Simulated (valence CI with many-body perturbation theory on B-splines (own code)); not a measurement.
## Ts111+: key properties

Calculated by relativistic CI+MBPT: four valence electrons over a frozen Dirac-Fock core [He], radial functions for each j: 11 s, 11 p, 9 d, 7 f, 5 g, 2 h, 1 i, with the one-electron correlation potential Σ1, the two-electron term Σ2, the three-electron term Σ3, Breit, model QED; selected CI, second order for the rest (own B-spline code, finite nucleus).

No measured spectrum was set against this ion. As an estimate, large intervals hold to a few tenths of a per cent, small ones and those within an open d or f shell to about a per cent. Among the levels kept, up to 300 cm⁻¹ of a level comes from second order outside the variational space, and about a tenth of that is noise between levels of different J, which matters for small intervals. The start configuration was taken from a lighter ion of the sequence.

Levels are named by their leading jj configuration (3d3/2^4 stands for four electrons in 3d with j = 3/2), which in mixed levels can hold well under half, so a name can repeat and another be missing.

Rates and lifetimes use the calculated energies. Strong lines usually hold to 10 to 20 %, long lifetimes can be off by a factor of two.

Q: What is the ground level?

A: (2s^2 2p1/2^2) J=0, composition 67 % 2s2 2p2 3P + 33 % 2s2 2p2 1S.

Q: How well does LS coupling describe the low levels?

A: Among the lowest 20 levels the leading LS term, summed over configurations, holds 67 % on average. For single configurations the figures are 67 % in LS and 99 % in jj coupling. Terms mix most in the J = 1 level at 15132 eV, where the leading one holds 33 %.

Q: Where does the other parity begin?

A: At (2s 2p1/2^2 2p3/2) J=2, 14951 eV.

Q: Name the longest-lived excited levels whose lifetime is computed, and their main decay.

A: (2s 2p1/2^2 2p3/2) J=2 at 14951 eV lives 4.38 ps, mostly by M2 to (2s^2 2p1/2^2) J=0; (2s^2 2p1/2 2p3/2) J=2 at 14493 eV lives 1.50 ps, mostly by E2 to (2s^2 2p1/2^2) J=0.

Q: What is the ionisation energy?

A: 59798 eV.

Q: Among levels below 47770 eV, which E1 lines absorb most strongly from the ground level?

A: to (2s^2 2p1/2 3d3/2) J=1 at 0.03129 nm, f = 0.680; to (2s 2p1/2^2 2p3/2) J=1 at 0.08193 nm, f = 0.665; to (2s 2p1/2^2 3p1/2) J=1 at 0.03481 nm, f = 0.278.

Q: What are the static dipole polarisabilities of the lowest levels?

A: (2s^2 2p1/2^2) J=0 3.03e-06 bohr³, of which the core gives 1.65e-08.

The run behind this needed 2.4 min (wall time) on one thread of Arm Neoverse V2. The host was shared, so the time is rough.
